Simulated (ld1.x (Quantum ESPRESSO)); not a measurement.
**Building the PAW potential for In (Z = 49) (PBE, fully relativistic).**

The input file (ld1.x (Quantum ESPRESSO) 7.5):

```
&input
   title='In', zed=49., rel=2, dft='PBE', iswitch=3,
   config='[Kr] 4d10 5s2 5p0.75 5d-2', rel_dist='average',
   nld=5, rlderiv=3.30, eminld=-3.0, emaxld=5.0, deld=0.02
 /
 &inputp
   pseudotype=3, lpaw=.true., tm=.true., lloc=2,
   nlcc=.true., new_core_ps=.true., rcore=1.00,
   which_augfun='BESSEL', rmatch_augfun=1.45,
   file_pseudopw='In.UPF', file_wfcaegen='ae.wfc', file_wfcncgen='nc.wfc', file_beta='beta', file_chi='chi', file_wfcusgen='us.wfc'
 /
5
5S  1  0   2.00   0.00  1.65  2.15  0.0
5S  1  0   0.00  -0.35  1.65  2.15  0.0
5P  2  1   0.75   0.00  2.45  3.05  0.0
5P  2  1   0.00   0.05  2.45  3.05  0.0
5D  3  2  -2.00   0.05  2.85  2.85  0.0
 &test
   configts(1)='5s2 5p0.75'
 /
```

Command:

```bash
ld1.x < In.in > In.out
```

Output (shortened: banner, matrices, multipoles, cross overlaps and the repeated all-electron block are left out):

```
[... start of the log left out ...]
      Generating local pot.: lloc=2, j= 1.50, matching radius rcloc =   2.8500

      Generating local pot.: lloc=2, j= 2.50, matching radius rcloc =   2.8500

      Computing core charge for nlcc:

       r > 1.01 : true rho core
      Core charge pseudized with two Bessel functions
      Integrated core pseudo-charge :  23.56

     Fully relativistic calculation: |psi|^2

     Wfc 5S LC norm =  0.99994065 SC norm =  0.00005826 missing  0.00000109
     Speed at rcutus      0.674 a.u.,  v/c =  0.004920,  (v/c)^2 =  0.00002421

     Wfc 5P LC norm =  0.99996845 SC norm =  0.00003142 missing  0.00000014
     Speed at rcutus      0.400 a.u.,  v/c =  0.002916,  (v/c)^2 =  0.00000850

     Wfc 5P LC norm =  0.99997136 SC norm =  0.00002589 missing  0.00000275
     Speed at rcutus      0.404 a.u.,  v/c =  0.002951,  (v/c)^2 =  0.00000871
      Wfc-us  5S rcutus= 2.134  Estimated cut-off energy=     9.73 Ry
      Wfc-us  5S rcutus= 2.134  Estimated cut-off energy=    10.25 Ry
      Wfc-us  5P rcutus= 3.029  Estimated cut-off energy=     8.31 Ry
      Wfc-us  5P rcutus= 3.029  Estimated cut-off energy=     8.25 Ry
      Wfc-us  5P rcutus= 3.029  Estimated cut-off energy=     9.11 Ry
      Wfc-us  5P rcutus= 3.029  Estimated cut-off energy=     8.92 Ry

     Required augmentation: BESSEL   radius:    1.450000
     Suggested rho cutoff for augmentation:  25.32 Ry

 %%%%%%%%%%%%%%%%%%%%%%%%%%%%%%%%%%%%%%%%%%%%%%%%%%%%%%%%%%%%%%%%%%%%%%%%%%%%%%
     Error in routine new_paw_hamiltonian (1):
     negative rho
 %%%%%%%%%%%%%%%%%%%%%%%%%%%%%%%%%%%%%%%%%%%%%%%%%%%%%%%%%%%%%%%%%%%%%%%%%%%%%%

     stopping ...
```

The run stopped because the spherical valence density built from the smooth waves and the augmentation charge turned negative at some radius.

The run took about 0.15 s on one core of a shared server CPU.
